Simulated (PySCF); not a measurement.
## Dy(CN)2 at several levels of theory

Computed with PySCF 2.14.0 (density fitting, no spin-orbit coupling) at the geometry relaxed with B3LYP:

```xyz
5
Dy(CN)2 (singlet in the valence; each metal's 4f electrons, 10 of them, lie in its core potential, out of spins and levels)
Dy   -0.6353   -0.1627    0.0000
C     0.2139    0.0548    2.3445
N     0.4170    0.1068    3.4945
C     0.2139    0.0548   -2.3445
N     0.4170    0.1068   -3.4945
```

```tsv
level	basis	state	HOMO (eV)	gap (eV)	charge on Dy1 (e)	population of f-type functions on Dy1 (polarisation alone where 4f lies in the core)	dipole about the centre of mass (D)	largest force component (eV/Å)
B3LYP	Dy lcecp-0-SVP with ECP56, C def2-SVP, N def2-SVP	singlet	–	–	0.95	0.01	6.42	0.02
r2SCAN	the same	singlet	–	–	1.01	0.01	6.49	0.41
M06-L	the same	singlet	–	–	1.08	0.01	6.59	0.50
BP86	the same	singlet	–	–	0.89	0.01	6.24	1.48
B3LYP	Dy lcecp-0-TZVP with ECP56, C def2-TZVP, N def2-TZVP	singlet	–	–	1.34	0.01	6.53	0.94
```

In the lcecp rows the 4f levels are missing from HOMO and gap, and the state counts the valence alone.

Charges are Mulliken's, which hang on the basis. The relaxation used the grid (50, 194), these runs (75, 302) or, all-electron (x2c bases, spin-free X2C Hamiltonian), (99, 590).

Q: What does HF with Dy lcecp-0-SVP with ECP56, C def2-SVP, N def2-SVP give here?

A: state singlet, charge on Dy1 (e) 1.28, population of f-type functions on Dy1 (polarisation alone where 4f lies in the core) 0.01, dipole about the centre of mass (D) 6.99, largest force component (eV/Å) 3.46. Time: 1.7 s on 2 threads of Arm Neoverse V1, on a shared host, from an already converged density.

An lcecp potential fixes the number of 4f electrons, so in runs with it no electron can move into or out of that shell; real Dy(II) is rare or takes another configuration.
